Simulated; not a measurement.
Someone proposes this structure and relaxes it. C2H11NSi2 (intended: SMILES C[C@@H]([SiH3])N[SiH3]), positions of C1 and N4 exchanged.

```xyz
16

C      0.9026     0.1350     0.7089
C     -0.3136    -0.4621     0.1355
Si    -1.2992     0.7749    -0.9062
N     -1.1932    -0.9838     1.2693
Si     2.2591     0.1953    -0.4771
H     -1.5029    -0.1524     1.9388
H     -2.0999    -1.4789     0.8602
H     -0.6301    -1.7309     1.8683
H     -0.0579    -1.3328    -0.5091
H     -1.6358     1.9485    -0.0869
H     -0.5116     1.1979    -2.0725
H     -2.5384     0.1375    -1.3755
H      0.7078     1.1093     1.0363
H      1.9458     1.1433    -1.5558
H      3.4808     0.6426     0.2076
H      2.4865    -1.1434    -1.0419
```
Charge 0, spin multiplicity 1.

Question: Where does a relaxation with B3LYP (VWN5)/def2-TZVP, restricted take it?

Answer: After 71 energy evaluations the energy has fallen by 68.4 kcal/mol and it ends as a complex of C2H8Si2 + H3N (closest contact H7···H12 3.2 Å), SMILES N.[SiH3]/C=C/[SiH3]. Against the start: No longer counted as bonds: C2–N4 (1.53 → 3.82 Å). The end point (C1): minimum of the loosely bound pieces.

Final geometry:
```xyz
16

C      1.0105     0.5508    -0.2838
C      0.0681     0.2063    -1.1707
Si    -1.7279     0.7336    -1.0942
N     -1.6253    -0.9618     2.0512
Si     2.8042     0.0418    -0.3942
H     -1.5277    -0.5674     2.9803
H     -2.4829    -1.5028     2.0406
H     -0.8569    -1.6090     1.9144
H      0.3641    -0.4137    -2.0185
H     -1.9498     1.6682     0.0297
H     -2.0650     1.4242    -2.3687
H     -2.6272    -0.4405    -0.9914
H      0.7134     1.1682     0.5643
H      3.6903     1.2315    -0.4618
H      3.2033    -0.7377     0.8065
H      3.0089    -0.7916    -1.6038
```

Another start of this set ends 19.9 kcal/mol lower at this level (the intended structure, SMILES C[C@@H]([SiH3])N[SiH3]; C1). Distances between the pieces and their soft modes are only loosely converged. Bonds are judged by distance (1.2 times the sum of covalent radii, 1.32 for bridging hydrogen, 1.5 where pieces are held stiffly; atoms across a flat four-ring of two O, N, S or halogen bridges, and doubly bridged s-block atoms, are not joined).
